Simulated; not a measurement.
Species: Fe4+. Configuration: [Ar] 3d3 4f1 (not the ground configuration).

All-electron calculation, scalar-relativistic Kohn-Sham, PW91, spin-unpolarised, spherical densities, finite nucleus; Fermi nuclear charge, rms radius 3.7377 fm. Program: a radial shooting solver on a logarithmic mesh with Libxc functionals.

Energy parts (eV):
part                      energy
total                 -34469.145
kinetic                34886.613
electron-nucleus      -80798.056
Hartree                12898.090
exchange-correlation   -1455.792

Orbitals (lengths in bohr, moments of r in powers of bohr; r(90%) holds 90 % of the orbital's charge):
orbital  occ.  eigenvalue (eV)       <r^4>  r(90%)     <r^2>
1s          2        -7078.264  0.00005434   0.104  0.004596
2s          2        -899.5593     0.01233   0.414   0.08408
2p          6        -778.3316    0.009425   0.386   0.06812
3s          2        -166.9040      0.7826    1.16    0.7058
3p          6        -132.1242      0.9837    1.23    0.7697
3d          3         -77.0179       1.695    1.41    0.9189
4s          0         -49.6561       29.10    2.88     4.466
4p          0         -40.8042       44.88    3.21     5.518
4d          0         -28.2029       108.7    4.01     8.539
4f          1         -19.0130       257.0    4.99     13.01
5f          0         -11.3388        2436    8.63     41.52

The highest occupied level is 4f at -19.013 eV. The configuration is held as typed, so some empty levels lie below it. The electron density at the nucleus is 1.522e+04 e/bohr^3 (large components only). The density falls to 0.001 e/bohr^3 at r = 4.21 bohr.

Run time: the calculation behind this needed 0.1 s on one thread (processor not recorded).
